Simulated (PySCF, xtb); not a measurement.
Sn(H)(NMe2) (C₂H₇NSn), SMILES [SnH][N](C)C (connectivity only; charge and spin as stated), neutral, multiplicity 1.

Harmonic wavenumbers (cm⁻¹) from xtb 6.7.1 with GFN2-xTB at its own minimum, in rising order: 175, 217, 223, 286, 305, 325, 492, 586, 986, 1047, 1082, 1123, 1180, 1234, 1375, 1411, 1421, 1465, 1474, 1489, 1502, 2902, 2909, 2927, 2935, 2961, 3034.

What does PBE-D3(BJ)/def2-SVP in PySCF give at its own minimum? (Estimate from the structure and the level; the computed values follow.)

192, 237, 239, 293, 309, 326, 507, 612, 972, 1036, 1060, 1104, 1198, 1219, 1367, 1392, 1393, 1405, 1414, 1438, 1611, 2887, 2894, 2937, 2946, 3040, 3074. Paired by order, the mean absolute difference is 26 cm⁻¹ and the zero-point energies are 53.0 and 53.0 kcal/mol.
